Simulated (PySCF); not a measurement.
Species: C₃H₉GaN₂.
Cartesian coordinates in Å at the PBE0-D3(BJ)/def2-SVP level; atoms count from 1:
```
atom  x, y, z in Å
C1     2.5404   -0.1752    0.0144
C2     1.3449   -0.9780   -0.0907
N3     0.3615   -1.5788   -0.1640
Ga4   -1.7467   -1.2341    0.0476
C5    -1.5024    0.7347   -0.2861
N6    -0.4276    1.3119    0.5253
H7     2.1936    0.8351    0.2808
H8     3.0723   -0.1484   -0.9468
H9     3.2074   -0.5703    0.7933
H10   -2.3990   -2.1244   -1.0771
H11   -1.8969   -1.6603    1.5676
H12   -2.4852    1.2315   -0.1413
H13   -1.2541    0.8660   -1.3536
H14   -0.6159    1.1413    1.5129
H15   -0.4065    2.3275    0.4268
```

Computed with PySCF at PBE0/pcSseg-1 and CAM-B3LYP/def2-SVPD, non-relativistic, on one gas-phase PBE0-D3(BJ)/def2-SVP geometry that isn't relaxed in the solvent. The solvent is an IEF-PCM continuum (van der Waals radii × 1.2). Only the electrostatic response of the medium enters. Spin–orbit coupling is left out although an atom past zinc is present.

Gas phase at PBE0/pcSseg-1: HOMO -6.47 eV, LUMO -0.35 eV, dipole 5.91 D.

Problem. What does the continuum do to the energy, the frontier levels and the dipole at PBE0/pcSseg-1 in cyclohexane and water?

Solution. 
```json
{"solvent": "cyclohexane", "ε": "2.017", "E(solvent) − E(gas) (kcal/mol)": "-3.24", "polarisation term (kcal/mol)": "-3.53", "distortion of the solute (kcal/mol)": "0.29", "HOMO (eV)": "-6.48", "LUMO (eV)": "-0.26", "dipole (D)": "6.56"}
{"solvent": "water", "ε": "78.36", "E(solvent) − E(gas) (kcal/mol)": "-8.14", "polarisation term (kcal/mol)": "-9.98", "distortion of the solute (kcal/mol)": "1.84", "HOMO (eV)": "-6.49", "LUMO (eV)": "-0.20", "dipole (D)": "7.53"}
```

The polarisation term is half the interaction of the solute with the surface charges that it induces; the rest is the cost of distorting the solute's density. The sum is the electrostatic part of solvation alone. From cyclohexane to water the lowering changes by a factor 2.51, Onsager's factor (ε − 1)/(2ε + 1) by 2.43 and ε itself by 38.9.

Problem. Which radius a makes the point-dipole formula ΔE = −[(ε − 1)/(2ε + 1)]·μ²/a³ give the value in water, with the gas-phase dipole?

Solution. μ = 2.326 au and |ΔE| = 0.01298 Eh give a = 3.12 Å; the farthest nucleus lies 3.40 Å from the centroid of the nuclei, so such a sphere wouldn't even hold the nuclei. The formula assumes a rigid point dipole at the centre of a sphere.

Problem. Give the dipole vector in the frame of the coordinates (D, pointing from negative to positive charge), gas and water.

Solution. Gas (5.08, 3.00, 0.29), solvent (6.33, 4.06, 0.38). Its length changes by +27 % and its direction by 2°.

Problem. Which IAO charges (PBE0/pcSseg-1) respond most in cyclohexane (means over atoms taken as equivalent)?

Solution. 
```json
{"atoms": "N3", "environment": "nitrogen bonded to C and Ga", "gas (e)": "-0.177", "solvent (e)": "-0.195", "change": "-0.018"}
{"atoms": "C2", "environment": "triply bonded carbon", "gas (e)": "+0.259", "solvent (e)": "+0.272", "change": "+0.013"}
{"atoms": "H10/H11", "environment": "hydrogen on gallium", "gas (e)": "-0.160", "solvent (e)": "-0.171", "change": "-0.011"}
{"atoms": "H7/H8/H9", "environment": "methyl hydrogen", "gas (e)": "+0.199", "solvent (e)": "+0.204", "change": "+0.005"}
{"atoms": "H14/H15", "environment": "N–H hydrogen", "gas (e)": "+0.236", "solvent (e)": "+0.241", "change": "+0.005"}
{"atoms": "Ga4", "environment": "gallium bonded to C, N and 2 H", "gas (e)": "+0.410", "solvent (e)": "+0.413", "change": "+0.003"}
{"atoms": "N6", "environment": "primary amine nitrogen", "gas (e)": "-0.578", "solvent (e)": "-0.581", "change": "-0.003"}
{"atoms": "C5", "environment": "sp3 carbon bound to nitrogen", "gas (e)": "-0.447", "solvent (e)": "-0.445", "change": "+0.002"}
```

Problem. Which Mayer bond orders change most in cyclohexane?

Solution. 
```tsv
bond	length (Å)	gas	solvent	change
C2–N3	1.155	2.760	2.747	-0.013
Ga4–C5	2.012	0.786	0.798	+0.012
N3–Ga4	2.147	0.241	0.252	+0.011
Ga4–H11	1.586	0.936	0.925	-0.011
Ga4–H10	1.576	0.938	0.927	-0.011
C1–H8	1.099	0.930	0.925	-0.005
C1–H9	1.099	0.930	0.925	-0.005
C1–C2	1.444	1.060	1.064	+0.004
```

Gas phase at CAM-B3LYP/def2-SVPD: HOMO -7.86 eV, LUMO 0.64 eV, dipole 5.91 D.

Problem. What does the continuum do to the energy, the frontier levels and the dipole at CAM-B3LYP/def2-SVPD in cyclohexane?

Solution. 
| solvent | ε | E(solvent) − E(gas) (kcal/mol) | polarisation term (kcal/mol) | distortion of the solute (kcal/mol) | HOMO (eV) | LUMO (eV) | dipole (D) |
| --- | --- | --- | --- | --- | --- | --- | --- |
| cyclohexane | 2.017 | -3.22 | -3.50 | 0.28 | -7.87 | 0.76 | 6.56 |

Problem. How does the static polarisability (CAM-B3LYP/def2-SVPD, frozen core, with the continuum's full static response) change?

Solution. 
```csv
medium,isotropic (au),principal values (au),⟨r²⟩ of the electrons (bohr²)
gas,84.3,"72.5, 80.3, 100.1",1072.2
cyclohexane,94.5,"81.9, 89.5, 112.0",1071.6
```

The isotropic value in cyclohexane is 1.12 times the gas-phase one; no cavity-field correction is applied. ⟨r²⟩ is taken about the centre of nuclear charge.

Wall times with 15 atoms in the input: PBE0/pcSseg-1 NMR shielding (3 runs), 18 to 27 s each; TDDFT CAM-B3LYP/def2-SVPD (2 runs), 36 s to 3.6 min each. They ran on one thread of Arm Neoverse V1. The times give a sense of scale, and aren't a controlled comparison. The hosts were shared with other jobs, which can slow a run.
